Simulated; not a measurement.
Results of a calculation; reference values are marked as such.
Species: At III. Configuration: [Hg] 6p3. Code: a radial shooting solver on a logarithmic mesh with Libxc functionals. Model: scalar-relativistic Kohn-Sham, BLYP, spin-polarised, spherical densities, finite nucleus; open shells are filled with parallel spins first (spin-orbit coupling, left out, can overturn this in heavy ions); Fermi nuclear charge, rms radius 5.5391 fm.

Radial electron density D(r) = 4 pi r^2 rho(r):

```
   r/bohr * D(r) (the largest magnitude, 163, reaches the edge; | marks zero)
0.0008007 |   *
0.0009247 |   *
 0.001076 |     *
 0.001253 |      *
 0.001459 |       *
 0.001698 |         *
 0.001961 |           *
 0.002283 |              *
 0.002658 |                *
 0.003095 |                   *
 0.003603 |                       *
 0.004161 |                          *
 0.004844 |                              *
 0.005639 |                                 *
 0.006564 |                                    *
 0.007581 |                                      *
 0.008826 |                                       *
  0.01027 |                                       *
  0.01196 |                                       *
  0.01392 |                                     *
  0.01608 |                                    *
  0.01872 |                                   *
  0.02179 |                                   *
  0.02537 |                                      *
  0.02954 |                                          *
  0.03411 |                                               *
  0.03971 |                                                    *
  0.04623 |                                                      *
  0.05382 |                                                     *
  0.06266 |                                                 *
  0.07236 |                                            *
  0.08424 |                                          *
  0.09807 |                                            *
   0.1142 |                                                 *
   0.1329 |                                                   *
   0.1535 |                                                *
   0.1787 |                                       *
    0.208 |                               *
   0.2422 |                             *
   0.2819 |                                *
   0.3256 |                                   *
   0.3791 |                                *
   0.4413 |                         *
   0.5137 |                 *
    0.598 |            *
   0.6907 |          *
   0.8041 |         *
   0.9361 |       *
     1.09 |     *
    1.258 |   *
    1.465 |  *
    1.706 | *
    1.986 |*
    2.312 |*
     2.67 |*
    3.108 *
    3.618 *
    4.212 *
    4.903 *
    5.663 *
    6.592 *
    7.675 *
```

D(r) has 4 maxima, at r = 0.00995, 0.0474, 0.132, 0.334 bohr, and minima at 0.0195, 0.0842, 0.236 bohr, inside which lie 1.86, 10.99, 30.06 electrons.

The run behind this took 0.31 s on one thread (processor not recorded).
